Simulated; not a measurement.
Species: Ds. Configuration: [Rn] 5f14 6d8 7s1 7p1 (a chosen configuration; the ground configuration is not known).

Calculated with a radial shooting solver on a logarithmic mesh with Libxc functionals: Dirac Kohn-Sham, exchange-only PBE, spin-unpolarised, spherical densities, point nucleus; open shells are shared between the two j in proportion to 2j + 1.

Energy parts (hartree):
| part | energy |
|---|---|
| total | -45187.2645 |
| kinetic | 64582.3907 |
| electron-nucleus | -125277.4927 |
| Hartree | 16180.5621 |
| exchange | -672.7246 |

Orbitals (lengths in bohr, moments of r in powers of bohr; <r^-3> diverges for s and p1/2; r(max) is where P^2 peaks):
orbital      occ.  eigenvalue (hartree)    r(max)  <r^-3>   <1/r>       <r^4>  small-component weight
1s1/2           2             -6743.243  0.005465       -   182.8   6.850e-08                1.99e-01
2s1/2           2             -1358.067   0.03564       -   48.51   8.340e-06                4.89e-02
2p1/2           2             -1314.386   0.02363       -   48.11   4.460e-06                4.90e-02
2p3/2           4             -953.0102   0.03534   69060   28.13  0.00001274                3.74e-02
3s1/2           2             -361.5206    0.1025       -   16.96   0.0003011                1.71e-02
3p1/2           2             -342.2152   0.09374       -   16.76   0.0002469                1.71e-02
3p3/2           4             -255.1602    0.1165   18600   11.43   0.0005262                1.36e-02
3d3/2           4             -227.9093   0.08818    3366   11.33   0.0003178                1.35e-02
3d5/2           6             -212.7821   0.09376    2276   10.53   0.0003854                1.28e-02
4s1/2           2             -101.9696    0.2273       -   7.187    0.005696                6.62e-03
4p1/2           2             -92.95599    0.2223       -   7.038    0.005569                6.50e-03
4p3/2           4             -68.34466    0.2641    5403   5.229     0.01070                5.17e-03
4d3/2           4             -55.17289    0.2501   953.1   5.061     0.01021                4.94e-03
4d5/2           6             -51.14619    0.2609   621.6   4.772     0.01196                4.66e-03
4f5/2           6             -33.83690    0.2139   168.0   4.556    0.009966                4.31e-03
4f7/2           8             -32.66175    0.2185   152.7   4.448     0.01073                4.20e-03
5s1/2           2             -25.82092    0.4544       -   3.299     0.08423                2.47e-03
5p1/2           2             -21.91958    0.4604       -   3.172     0.09369                2.35e-03
5p3/2           4             -14.98875    0.5398    1513   2.471      0.1801                1.81e-03
5d3/2           4              -9.54927    0.5599   238.9   2.264      0.2446                1.57e-03
5d5/2           6              -8.56446    0.5826   152.4   2.145      0.2902                1.46e-03
6s1/2           2              -4.45414    0.9106       -   1.440       1.575                7.04e-04
6p1/2           2              -3.11662    0.9634       -   1.316       2.204                6.04e-04
5f5/2           6              -2.22520    0.6351   29.20   1.750      0.7230                1.02e-03
5f7/2           8              -2.02855    0.6481   25.98   1.704      0.8051                9.81e-04
6p3/2           4              -1.76157     1.164   273.3   1.012       5.226                4.00e-04
7s1/2           1              -0.35358     2.177       -  0.5012       88.25                9.78e-05
6d3/2         3.2              -0.34772     1.433   24.25  0.7287       25.32                2.08e-04
6d5/2         4.8              -0.25355     1.527   13.89  0.6670       38.51                1.75e-04
7p1/2    0.333333              -0.12302     2.681       -  0.3719       360.1                5.10e-05
7p3/2    0.666667              -0.04921     3.864   10.84  0.2436        2092                1.98e-05

The highest occupied level is 7p3/2 at -1.339 eV. The density falls to 0.001 e/bohr^3 at r = 4.75 bohr. Summed over all electrons, <r^2> = 98.55 bohr^2, which gives a Langevin (diamagnetic) susceptibility term of -78.1 x 10^-6 cm^3/mol.

Run on one thread of a shared host, so times are rough (Arm Neoverse V2): 0.26 s of CPU time, 0.26 s wall, 15 iterations on 2728 mesh points.
